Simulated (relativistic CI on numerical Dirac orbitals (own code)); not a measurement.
One change at a time: Hs LXXVII

Base calculation: Dirac-Coulomb-Breit CI, KLI orbitals optimised for each configuration, QED by a radiative potential, unscaled Slater integrals.

CI space (outside the closed core [Ar] 3d10): 4s²4p², 4s²4p4d, 4s4p³, 4s²4d², 4s²4p4f, 4p⁴, 4s4p²4d, 4s²4f², 4s4p²4f, 4p²4d², 4s²4d4f, 4s4p4d², 4p³4d, 4p²4f², 4s4p4d4f, 4p³4f. Levels of other configurations are missing.

The lowest level and the first level of each name with at least 55 % of one term (blank where a level has no safe partner in the second run):

```csv
Level,Base (eV),Shift (eV)
4s²4p² ³P0,0.00,0.00
4s²4p² ³P1,762.01,+0.14
4s²4p² ¹D2,768.81,+0.14
4s²4p4d ³F°2,1040.73,+1.83
4s²4p4f ³G3,1495.00,+1.94
4s²4p² ³P2,1537.99,+0.36
4s²4p² ¹S0,1552.60,+0.32
4s4p³ ³D°3,1730.92,+5.71
4s4p³ ³P°0,1738.69,+5.53
4s4p³ ¹D°2,1755.34,+5.42
4s²4p4d ³P°0,1835.89,+2.19
4p⁴ ³P2,1951.97,+10.54
4s²4p4d ³F°4,1955.63,+1.73
4s²4p4d ³D°3,1985.37,+1.77
4s4p²4d ⁵D0,1987.77,+7.87
4s²4p4d ¹P°1,1991.49,+1.76
4s4p²4d ³F2,2020.94,+7.29
4s4p²4d ³P0,2059.74,+7.27
4s²4d² ³F2,2128.47,+4.09
4s4p²4d ³G5,2144.86,+7.10
4s²4d² ³P0,2145.22,+4.09
```

At this charge energies of transitions that change n are usually good to better than 1 %, and those within a shell (Δn = 0) to a few per cent.

Q: One thing was changed in a second run, which moved the levels as shown. Which?
A. QED terms removed
B. Breit term removed
C. P86 correlation estimate
D. configuration mixing switched off

A: A. QED terms removed. QED shifts follow the density of s (and p1/2) electrons at the nucleus, so configurations move by their count of such electrons; where none moves, the smaller shifts of p3/2 electrons and of j = l + 1/2 against j = l − 1/2 set the pattern.

LS names give the leading component of a level, which can be under half, so a name can repeat, a term be missing and a line seem to break the LS rules.

Cost: of two timed runs behind this, the shorter took 1 s of wall time and the longer 1.5 s, on one thread (processor not recorded).
